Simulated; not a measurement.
# Relative stability

The two ends of one reaction step of C2H11NSSi, closed shell (PBE0-D4/def2-TZVP).

A:

| atom | x (Å) | y (Å) | z (Å) |
| --- | --- | --- | --- |
| Si1 | -1.0949 | 1.4571 | -0.4439 |
| N2 | 0.6032 | -0.3821 | 0.3689 |
| C3 | 0.0299 | -0.9232 | 1.5844 |
| C4 | 0.7921 | -1.3897 | -0.6572 |
| H5 | -2.0560 | 2.4897 | -0.9478 |
| H6 | -1.0603 | 1.6453 | 1.0269 |
| H7 | -1.6894 | 0.1543 | -0.8369 |
| H8 | 1.4859 | 0.0695 | 0.5756 |
| S9 | 0.7238 | 1.9857 | -1.4559 |
| H10 | -0.0262 | -0.1457 | 2.3473 |
| H11 | -0.9885 | -1.2651 | 1.3788 |
| H12 | 0.5981 | -1.7739 | 1.9861 |
| H13 | -0.1852 | -1.7680 | -0.9684 |
| H14 | 1.2712 | -0.9434 | -1.5291 |
| H15 | 1.3938 | -2.2433 | -0.3149 |
| H16 | 0.2026 | 3.0332 | -2.1138 |

B:

```
16
angstrom
Si -1.7316 0.5682 -0.1574
N -0.2238 -0.2390 0.1021
C 0.1365 -0.6581 1.4403
C 0.2965 -1.1180 -0.9240
H -1.6910 1.1612 -1.5185
H -1.8650 1.6151 0.8865
H -2.9284 -0.3241 -0.0777
H 1.2252 1.2570 -0.0572
S 2.3658 1.9953 -0.0771
H -0.2433 0.0533 2.1769
H -0.2573 -1.6535 1.6910
H 1.2275 -0.6959 1.5418
H -0.0824 -2.1459 -0.8303
H 0.0271 -0.7465 -1.9152
H 1.3904 -1.1565 -0.8663
H 2.3538 2.0875 -1.4150
```

Program: an electronic-structure code. Basis: def2-TZVPP. Cores are frozen in the correlated methods. B3LYP uses VWN-RPA correlation.

Which structure is lower at CCSD(T), and by how much? (Judge from chemistry; the value comes from the calculation.)

The calculation gives: A, by 4.71 kcal/mol (electronic energy, against the other). By their contacts, A is a complex of SiH₄S ([SiH3][SH]) + C₂H₇N (CNC) and B is a complex of C₂H₉NSi (CN(C)[SiH3]) + H₂S.

All methods give the same order:

```
      method  E(B) − E(A) (kcal/mol)
       SPW92                    7.24
      PBE-D4                    6.64
     BLYP-D4                    3.93
   r2SCAN-D4                    6.11
      B97M-V                    6.16
     PBE0-D4                    6.80
    B3LYP-D4                    4.23
  r2SCAN0-D4                    6.38
    BHLYP-D4                    4.59
CAM-B3LYP-D4                    3.70
     wB97X-V                    5.63
     wB97M-V                    6.18
      B2PLYP                    3.92
    PBE-QIDH                    6.25
  RPA on PBE                    3.85
          HF                    2.59
         MP2                    4.76
        CCSD                    4.34
     CCSD(T)                    4.71
```

The T1 diagnostic stays at or below 0.011.

Labels in which every atom is bracketed show which atoms are joined, not bond orders.

For scale, one of the runs: CCSD(T)/def2-TZVPP, 331 basis functions, launched by `dft run in.yaml --threads 8 --pin off --events-out ev --progress --plain --max-ram 19148MiB`. Time: 6.9 min of wall clock on 8 CPU threads of an Intel Xeon; the host was shared. Peak host memory: 14 GiB.
